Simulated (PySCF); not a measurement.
PySCF input for CH5ClFNSi, SMILES Cl[Si@H](CN)F, PBE/def2-TZVP. The structure is a stationary point at PBE0-D3(BJ)/def2-SVP. The structure was generated by enumeration; whether it is a known compound was not checked. Other conformers were not sampled.

```python
import numpy as np
from pyscf import gto, scf, dft, lo
from pyscf.data import radii
from pyscf.prop.polarizability import rks as pol

mol = gto.M(
    atom='''
    N    -2.49502210    0.16027937    0.80100649
    C    -1.45765452   -0.59644794    0.10919599
    Si    0.24413215    0.14195032    0.34364006
    F     0.16454386    1.68453999   -0.16313416
    Cl    1.68449465   -0.81673095   -0.77370491
    H    -2.34271260    0.16776561    1.80766281
    H    -2.50111910    1.13156336    0.49545689
    H    -1.68679798   -0.64337951   -0.96956265
    H    -1.46845071   -1.64609684    0.44925575
    H     0.67500832    0.18314130    1.76519594
    ''',
    basis='def2-TZVP',
    charge=0,
    spin=0,
    max_memory=1600,
    verbose=4,
)
mf = dft.RKS(mol, xc='pbe').density_fit(auxbasis='def2-universal-jkfit')
mf.grids.level = 3
mf.conv_tol = 1e-10
mf.max_cycle = 100
mf.kernel()
mf.analyze()

# [left out here: the lines that compute and print the populations, bond orders and multipoles]
```

Program output:

```
[...]
MO #118 energy= 2.00978744006646   occ= 0
MO #119 energy= 2.03090368669183   occ= 0
MO #120 energy= 2.04756005243248   occ= 0
MO #121 energy= 2.09387150213162   occ= 0
MO #122 energy= 2.1222519876639    occ= 0
MO #123 energy= 2.14857229334495   occ= 0
MO #124 energy= 2.15613496719529   occ= 0
MO #125 energy= 2.17093135180934   occ= 0
MO #126 energy= 2.17932755189728   occ= 0
MO #127 energy= 2.26199785448009   occ= 0
MO #128 energy= 2.27109285922724   occ= 0
MO #129 energy= 2.30223354745425   occ= 0
MO #130 energy= 2.34865726545078   occ= 0
MO #131 energy= 2.36352938496144   occ= 0
MO #132 energy= 2.38440593694918   occ= 0
MO #133 energy= 2.40807962316172   occ= 0
MO #134 energy= 2.43593360924649   occ= 0
MO #135 energy= 2.47727483183631   occ= 0
MO #136 energy= 2.5110675406354    occ= 0
MO #137 energy= 2.55341221655888   occ= 0
MO #138 energy= 2.57736326172977   occ= 0
MO #139 energy= 2.59478619661517   occ= 0
MO #140 energy= 2.64833122160674   occ= 0
MO #141 energy= 2.69075118215359   occ= 0
MO #142 energy= 2.70179030862688   occ= 0
MO #143 energy= 2.82683213899805   occ= 0
MO #144 energy= 2.8951847952798    occ= 0
MO #145 energy= 2.92032419185846   occ= 0
MO #146 energy= 2.94041802218581   occ= 0
MO #147 energy= 3.11875250868034   occ= 0
MO #148 energy= 3.13105007692989   occ= 0
MO #149 energy= 3.15243141849889   occ= 0
MO #150 energy= 3.17716325076187   occ= 0
MO #151 energy= 3.22801583933963   occ= 0
MO #152 energy= 3.23097905731712   occ= 0
MO #153 energy= 3.2819430108815    occ= 0
MO #154 energy= 3.41089249067026   occ= 0
MO #155 energy= 3.45028431515336   occ= 0
MO #156 energy= 3.50192885548104   occ= 0
MO #157 energy= 3.59413756971359   occ= 0
MO #158 energy= 3.71000645751447   occ= 0
MO #159 energy= 3.73231050459013   occ= 0
MO #160 energy= 3.93784829733016   occ= 0
MO #161 energy= 4.01013656455297   occ= 0
MO #162 energy= 4.08378238301269   occ= 0
MO #163 energy= 4.20835102618589   occ= 0
MO #164 energy= 4.21673349414104   occ= 0
MO #165 energy= 4.52528336714266   occ= 0
MO #166 energy= 4.61490061106555   occ= 0
MO #167 energy= 4.68570949489273   occ= 0
MO #168 energy= 4.79414608253458   occ= 0
MO #169 energy= 4.92942579245321   occ= 0
MO #170 energy= 4.9502773572891    occ= 0
MO #171 energy= 4.99331231735945   occ= 0
MO #172 energy= 5.0935590958359    occ= 0
MO #173 energy= 5.34216192079612   occ= 0
MO #174 energy= 5.64626249201157   occ= 0
MO #175 energy= 6.02773127848559   occ= 0
MO #176 energy= 6.11699751166439   occ= 0
MO #177 energy= 6.2775946547323    occ= 0
MO #178 energy= 6.72662876530892   occ= 0
MO #179 energy= 6.7269873824737    occ= 0
MO #180 energy= 6.74573171919948   occ= 0
MO #181 energy= 6.74901198499659   occ= 0
MO #182 energy= 6.78108404292584   occ= 0
MO #183 energy= 6.80664359187758   occ= 0
MO #184 energy= 7.02340454383218   occ= 0
MO #185 energy= 8.1650101560166    occ= 0
MO #186 energy= 8.16988995925758   occ= 0
MO #187 energy= 8.40119620033029   occ= 0
MO #188 energy= 8.42654448319427   occ= 0
MO #189 energy= 8.57044620505085   occ= 0
MO #190 energy= 10.5512476775098   occ= 0
MO #191 energy= 10.5623964546986   occ= 0
MO #192 energy= 10.7298796709022   occ= 0
MO #193 energy= 11.3825157958122   occ= 0
MO #194 energy= 22.0047312342414   occ= 0
MO #195 energy= 24.7056352011637   occ= 0
MO #196 energy= 31.546419039949    occ= 0
MO #197 energy= 56.4428638107135   occ= 0
 ** Mulliken pop on meta-lowdin orthogonal AOs  **
 ** Mulliken pop  **
pop of  0 N 1s            1.99989
pop of  0 N 2s            1.35130
pop of  0 N 3s            0.00442
pop of  0 N 4s            0.00082
pop of  0 N 5s            0.00003
pop of  0 N 2px           1.57720
pop of  0 N 2py           1.28913
pop of  0 N 2pz           1.21665
pop of  0 N 3px           0.02157
pop of  0 N 3py           0.00529
pop of  0 N 3pz           0.00279
pop of  0 N 4px           0.00124
pop of  0 N 4py           0.00060
pop of  0 N 4pz           0.00042
pop of  0 N 3dxy          0.00216
pop of  0 N 3dyz          0.00049
pop of  0 N 3dz^2         0.00182
pop of  0 N 3dxz          0.00204
pop of  0 N 3dx2-y2       0.00243
pop of  0 N 4dxy          0.00017
pop of  0 N 4dyz          0.00006
pop of  0 N 4dz^2         0.00012
pop of  0 N 4dxz          0.00012
pop of  0 N 4dx2-y2       0.00005
pop of  0 N 4f-3          0.00042
pop of  0 N 4f-2          0.00008
pop of  0 N 4f-1          0.00002
pop of  0 N 4f+0          0.00068
pop of  0 N 4f+1          0.00008
pop of  0 N 4f+2          0.00008
pop of  0 N 4f+3          0.00008
pop of  1 C 1s            1.99985
pop of  1 C 2s            1.05942
pop of  1 C 3s            0.00248
pop of  1 C 4s            0.00236
pop of  1 C 5s            0.00022
pop of  1 C 2px           1.08256
pop of  1 C 2py           1.09612
pop of  1 C 2pz           1.10308
pop of  1 C 3px           0.00413
pop of  1 C 3py           0.00253
pop of  1 C 3pz           0.00218
pop of  1 C 4px           0.00191
pop of  1 C 4py           0.00050
pop of  1 C 4pz           0.00048
pop of  1 C 3dxy          0.00155
pop of  1 C 3dyz          0.00208
pop of  1 C 3dz^2         0.00161
pop of  1 C 3dxz          0.00079
pop of  1 C 3dx2-y2       0.00394
pop of  1 C 4dxy          0.00031
pop of  1 C 4dyz          0.00033
pop of  1 C 4dz^2         0.00029
pop of  1 C 4dxz          0.00046
pop of  1 C 4dx2-y2       0.00055
pop of  1 C 4f-3          0.00076
pop of  1 C 4f-2          0.00007
pop of  1 C 4f-1          0.00004
pop of  1 C 4f+0          0.00079
pop of  1 C 4f+1          0.00031
pop of  1 C 4f+2          0.00008
pop of  1 C 4f+3          0.00011
pop of  2 Si 1s           1.99998
pop of  2 Si 2s           1.99958
pop of  2 Si 3s           0.99952
pop of  2 Si 4s           0.00846
pop of  2 Si 5s           0.00043
pop of  2 Si 2px          1.99980
pop of  2 Si 2py          1.99979
pop of  2 Si 2pz          1.99979
pop of  2 Si 3px          0.65299
pop of  2 Si 3py          0.47452
pop of  2 Si 3pz          0.73791
pop of  2 Si 4px          0.01348
pop of  2 Si 4py          0.01284
pop of  2 Si 4pz          0.01306
pop of  2 Si 5px          0.00106
pop of  2 Si 5py          0.00193
pop of  2 Si 5pz          0.00062
pop of  2 Si 6px          0.00012
pop of  2 Si 6py          0.00017
pop of  2 Si 6pz          0.00009
pop of  2 Si 3dxy         0.01475
pop of  2 Si 3dyz         0.01176
pop of  2 Si 3dz^2        0.01351
pop of  2 Si 3dxz         0.00778
pop of  2 Si 3dx2-y2      0.00943
pop of  2 Si 4dxy         0.00294
pop of  2 Si 4dyz         0.00178
pop of  2 Si 4dz^2        0.00310
pop of  2 Si 4dxz         0.00231
pop of  2 Si 4dx2-y2      0.00389
pop of  2 Si 4f-3         0.00106
pop of  2 Si 4f-2         0.00045
pop of  2 Si 4f-1         0.00063
pop of  2 Si 4f+0         0.00105
pop of  2 Si 4f+1         0.00076
pop of  2 Si 4f+2         0.00052
pop of  2 Si 4f+3         0.00127
pop of  3 F 1s            1.99995
pop of  3 F 2s            1.85020
pop of  3 F 3s            0.00218
pop of  3 F 4s            0.00049
pop of  3 F 5s            0.00006
pop of  3 F 2px           1.91707
pop of  3 F 2py           1.78825
pop of  3 F 2pz           1.90795
pop of  3 F 3px           0.00261
pop of  3 F 3py           0.00066
pop of  3 F 3pz           0.00243
pop of  3 F 4px           0.00014
pop of  3 F 4py           0.00091
pop of  3 F 4pz           0.00020
pop of  3 F 3dxy          0.00162
pop of  3 F 3dyz          0.00231
pop of  3 F 3dz^2         0.00104
pop of  3 F 3dxz          0.00021
pop of  3 F 3dx2-y2       0.00280
pop of  3 F 4dxy          0.00026
pop of  3 F 4dyz          0.00042
pop of  3 F 4dz^2         0.00019
pop of  3 F 4dxz          0.00004
pop of  3 F 4dx2-y2       0.00052
pop of  3 F 4f-3          0.00008
pop of  3 F 4f-2          0.00001
pop of  3 F 4f-1          0.00005
pop of  3 F 4f+0          0.00003
pop of  3 F 4f+1          0.00000
pop of  3 F 4f+2          0.00006
pop of  3 F 4f+3          0.00005
pop of  4 Cl 1s           1.99999
pop of  4 Cl 2s           1.99963
pop of  4 Cl 3s           1.86219
pop of  4 Cl 4s           0.00164
pop of  4 Cl 5s           0.00022
pop of  4 Cl 2px          1.99988
pop of  4 Cl 2py          1.99989
pop of  4 Cl 2pz          1.99989
pop of  4 Cl 3px          1.74995
pop of  4 Cl 3py          1.82858
pop of  4 Cl 3pz          1.81044
pop of  4 Cl 4px          0.00210
pop of  4 Cl 4py          0.00125
pop of  4 Cl 4pz          0.00173
pop of  4 Cl 5px          0.00037
pop of  4 Cl 5py          0.00027
pop of  4 Cl 5pz          0.00031
pop of  4 Cl 6px          0.00011
pop of  4 Cl 6py          0.00011
pop of  4 Cl 6pz          0.00012
pop of  4 Cl 3dxy         0.00490
pop of  4 Cl 3dyz         0.00330
pop of  4 Cl 3dz^2        0.00248
pop of  4 Cl 3dxz         0.00607
pop of  4 Cl 3dx2-y2      0.00323
pop of  4 Cl 4dxy         0.00030
pop of  4 Cl 4dyz         0.00024
pop of  4 Cl 4dz^2        0.00025
pop of  4 Cl 4dxz         0.00043
pop of  4 Cl 4dx2-y2      0.00030
pop of  4 Cl 4f-3         0.00028
pop of  4 Cl 4f-2         0.00052
pop of  4 Cl 4f-1         0.00011
pop of  4 Cl 4f+0         0.00021
pop of  4 Cl 4f+1         0.00025
pop of  4 Cl 4f+2         0.00024
pop of  4 Cl 4f+3         0.00018
pop of  5 H 1s            0.76755
pop of  5 H 2s            0.00480
pop of  5 H 3s            0.00388
pop of  5 H 2px           0.00163
pop of  5 H 2py           0.00056
pop of  5 H 2pz           0.00070
pop of  6 H 1s            0.76236
pop of  6 H 2s            0.00536
pop of  6 H 3s            0.00397
pop of  6 H 2px           0.00167
pop of  6 H 2py           0.00080
pop of  6 H 2pz           0.00034
pop of  7 H 1s            0.85487
pop of  7 H 2s            0.00443
pop of  7 H 3s            0.00265
pop of  7 H 2px           0.00013
pop of  7 H 2py           0.00017
pop of  7 H 2pz           0.00056
pop of  8 H 1s            0.85579
pop of  8 H 2s            0.00388
pop of  8 H 3s            0.00256
pop of  8 H 2px           0.00010
pop of  8 H 2py           0.00057
pop of  8 H 2pz           0.00022
pop of  9 H 1s            1.09805
pop of  9 H 2s            0.00441
pop of  9 H 3s            0.00120
pop of  9 H 2px           0.00063
pop of  9 H 2py           0.00029
pop of  9 H 2pz           0.00385
 [note: PySCF takes these on meta-Lowdin orbitals]
 ** Mulliken atomic charges  **
charge of    0N =     -0.48226
charge of    1C =     -0.37189
charge of    2Si =      1.00690
charge of    3F =     -0.48281
charge of    4Cl =     -0.28194
charge of    5H =      0.22088
charge of    6H =      0.22550
charge of    7H =      0.13719
charge of    8H =      0.13687
charge of    9H =     -0.10843
Dipole moment(X, Y, Z, Debye): -0.81438, -0.38247,  1.20888
Mulliken charges [-0.4498 -0.2353  0.5246 -0.2853 -0.221   0.2176  0.2259  0.1335  0.1296
 -0.0398] spin [0. 0. 0. 0. 0. 0. 0. 0. 0. 0.]
lowdin charges [-0.1489 -0.4784 -0.1789  0.0101  0.2404  0.1517  0.1541  0.1454  0.1434
 -0.0388] spin [0. 0. 0. 0. 0. 0. 0. 0. 0. 0.]
meta_lowdin charges [-0.4823 -0.3719  1.0069 -0.4828 -0.2819  0.2209  0.2255  0.1372  0.1369
 -0.1084] spin [0. 0. 0. 0. 0. 0. 0. 0. 0. 0.]
IAO charges [-0.5622 -0.4707  1.1542 -0.5183 -0.3061  0.2537  0.2584  0.167   0.1664
 -0.1423] spin [0. 0. 0. 0. 0. 0. 0. 0. 0. 0.]
bond order N1-C2: Mayer 1.031, Wiberg (Lowdin) 1.479
bond order N1-Si3: Mayer 0.102, Wiberg (Lowdin) 0.204
bond order C2-Si3: Mayer 1.033, Wiberg (Lowdin) 1.164
bond order Si3-F4: Mayer 1.124, Wiberg (Lowdin) 1.713
bond order Si3-Cl5: Mayer 1.182, Wiberg (Lowdin) 1.855
bond order N1-H6: Mayer 0.934, Wiberg (Lowdin) 0.954
bond order N1-H7: Mayer 0.932, Wiberg (Lowdin) 0.951
bond order C2-H8: Mayer 0.922, Wiberg (Lowdin) 0.855
bond order C2-H9: Mayer 0.923, Wiberg (Lowdin) 0.858
bond order Si3-H10: Mayer 0.920, Wiberg (Lowdin) 0.913
dipole / D [-0.8144 -0.3825  1.2089] traceless quadrupole (Buckingham) / D A [[-5.6818 -2.3573 -0.2146]
 [-2.3573  0.274   0.6964]
 [-0.2146  0.6964  5.4078]]
ESP charges [-0.8826  0.2377  0.1309 -0.1756 -0.1151  0.3507  0.3624  0.0566  0.0365
 -0.0014]
Isotropic polarizability 59.2586063299
Polarizability anisotropy 18.0894804755
 [note: both in bohr^3. PySCF takes this anisotropy from the diagonal elements only, so it depends on the axes; the off-diagonal elements (xy -4.92, xz -7.53, yz 4.54) make the rotation-invariant anisotropy larger]
```

Self-consistency was reached.
